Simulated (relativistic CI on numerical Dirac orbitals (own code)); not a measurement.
Input to a radial Dirac CI calculation:

```
atom Db  Z=105  charge=103  electrons=2
nucleus A=268  rms_radius_fm=5.9599
hamiltonian dirac-coulomb  breit=on  qed=on  c_scale=1
orbitals kli  potential=per-configuration
slater_scale 0.85
correlation none
mixing on
configurations
  1s2
  1s 2p
  1p 2p
  1s 1p
end
```

Problem. How did the run end?

Solution. The self-consistent field of one configuration failed: SCF of 1p 2p ended with code -1.
